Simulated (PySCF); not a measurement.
Several orderings of computed values.

Species are written as SMILES; each is one conformer at its optimised geometry, gas phase, non-relativistic unless stated; the electronic structure was computed with PySCF and density fitting.

Dipoles, sizes and rotational constants follow the conformer. The torsions of the flexible species, by atom-mapped SMILES:
- `[CH3:1][CH2:2][SiH2:3][Cl:4]`: C1–C2–Si3–Cl4 180°
- `[CH3:1][c:2]1[cH:3][p:4][c:5]([CH:6]2[CH2:7][CH2:8]2)[cH:9][p:10]1`: P4–C5–C6–C7 -34°
- `[CH3:1][CH:2]([CH3:3])[C@@:4]([CH3:5])([F:6])[CH:7]([F:8])[F:9]`: C1–C2–C4–C5 -57°, C2–C4–C7–F8 48°
- `[CH3:1][S:2][c:3]1[cH:4][c:5]([SiH3:6])[cH:7][cH:8][p:9]1`: C1–S2–C3–C4 180°
- `[CH3:1][C@@H:2]([CH2:3][F:4])[C@:5]([CH3:6])([F:7])[CH2:8][F:9]`: C1–C2–C3–F4 -159°, C1–C2–C5–C6 58°, C2–C5–C8–F9 -166°
- `[CH3:1][C@@H:2]([CH2:3][CH2:4][F:5])[CH2:6][CH:7]([F:8])[F:9]`: C1–C2–C3–C4 67°, C2–C3–C4–F5 76°, C1–C2–C6–C7 176°, C2–C6–C7–F8 -51°
- `[CH3:1][CH2:2][C:3]([CH3:4])([CH3:5])[C:6]([F:7])([F:8])[F:9]`: C1–C2–C3–C4 63°, C2–C3–C6–F7 60°
- `[CH3:1][C:2](=[O:3])[O:4][C@@:5]1([CH3:6])[CH2:7][CH2:8][C:9]1=[S:10]`: C1–C2–O4–C5 180°, C2–O4–C5–C6 -72°
- `[CH3:1][CH2:2][C@@:3]([CH3:4])([F:5])[CH2:6][CH:7]([F:8])[F:9]`: C1–C2–C3–C4 67°, C2–C3–C6–C7 -60°, C3–C6–C7–F8 81°
- `[CH3:1][c:2]1[cH:3][p:4][cH:5][p:6][c:7]1[CH:8]1[CH2:9][CH2:10]1`: P6–C7–C8–C9 -89°
- `[CH2:1]=[CH:2][SiH2:3][P:4]([SiH3:5])[SiH2:6][C:7]([CH3:8])=[O:9]`: C1–C2–Si3–P4 127°, C2–Si3–P4–Si5 -153°, Si3–P4–Si6–C7 -60°, P4–Si6–C7–C8 139°

The conformers of `CO[C@@H]1CC[C@@H](C)[SiH2]1` and `ClC[C@@H]1C=COCC1` aren't listed.

Task: Rank by smallest rotational constant, highest first (GFN2-xTB).
A. `CC(C)[C@@](C)(F)C(F)F`
B. `c1(SC)pccc(c1)[SiH3]`
C. `C[C@@H](CF)[C@](C)(F)CF`
D. `C[C@@H](CCF)CC(F)F`
E. `Cc1cpc(C2CC2)cp1`
F. `CC[SiH2]Cl`
G. `CCC(C)(C)C(F)(F)F`

Result: F (1.747 GHz), G (1.175 GHz), A (1.088 GHz), C (0.953 GHz), D (0.865 GHz), E (0.518 GHz), B (0.466 GHz).

Task: Rank by HOMO–LUMO gap, highest first (PBE0/pcSseg-1 at GFN2-xTB geometries).
A. `CC(=O)O[C@@]1(C)CCC1=S`
B. `CC(C)[C@@](C)(F)C(F)F`
C. `ClC[C@@H]1C=COCC1`
D. `CO[C@@H]1CC[C@@H](C)[SiH2]1`
E. `c1(c(cccc1)F)[SiH3]`

Result: B (10.40 eV), D (7.90 eV), C (7.00 eV), E (6.57 eV), A (4.22 eV).

Task: By how much do the two ends of that ranking differ?

Result: By 6.18 eV, between `CC(C)[C@@](C)(F)C(F)F` and `CC(=O)O[C@@]1(C)CCC1=S`.

Task: Rank by HOMO energy, highest first (PBE0/pcSseg-1 at GFN2-xTB geometries).
A. `CC[C@@](C)(F)CC(F)F`
B. `Fc1ccccc1[SiH3]`
C. `[C@@](CF)([C@@H](C)CF)(C)F`
D. `CCC(C)(C)C(F)(F)F`
E. `CC[SiH2]Cl`
F. `CO[C@@H]1CC[C@@H](C)[SiH2]1`
G. `Cc1cpc(C2CC2)cp1`
H. `C1C(C1)c1pcpcc1C`

Result: G (-6.61 eV), H (-6.88 eV), F (-7.11 eV), B (-7.35 eV), E (-8.46 eV), C (-8.94 eV), A (-9.07 eV), D (-9.47 eV).

Task: Rank by dipole moment, lowest first (PBE0/pcSseg-1 at GFN2-xTB geometries).
A. `C[C@@H](CCF)CC(F)F`
B. `FC[C@H](C)[C@](CF)(C)F`
C. `CC(=O)O[C@@]1(C)CCC1=S`
D. `C([SiH2]Cl)C`
E. `CCC(C)(C)C(F)(F)F`
F. `Cc1cpc(C2CC2)cp1`
G. `C=C[SiH2]P([SiH3])[SiH2]C(C)=O`
H. `CC(C)[C@@](C)(F)C(F)F`

Result: F (0.46 D), C (0.97 D), H (1.77 D), D (1.94 D), E (2.50 D), B (2.81 D), G (3.34 D), A (3.58 D).

Task: By how much do the two ends of that ranking differ?

Result: By 3.12 D, between `C[C@@H](CCF)CC(F)F` and `Cc1cpc(C2CC2)cp1`.

Run times: 14 timed runs behind this (PBE0/pcSseg-1 NMR shielding; inputs of 11 to 22 atoms) needed 13 s to 1.7 min of wall time each (median 49 s), on one thread of various AMD EPYC and Arm Neoverse processors (where recorded). Some hosts were shared, so the times are rough.
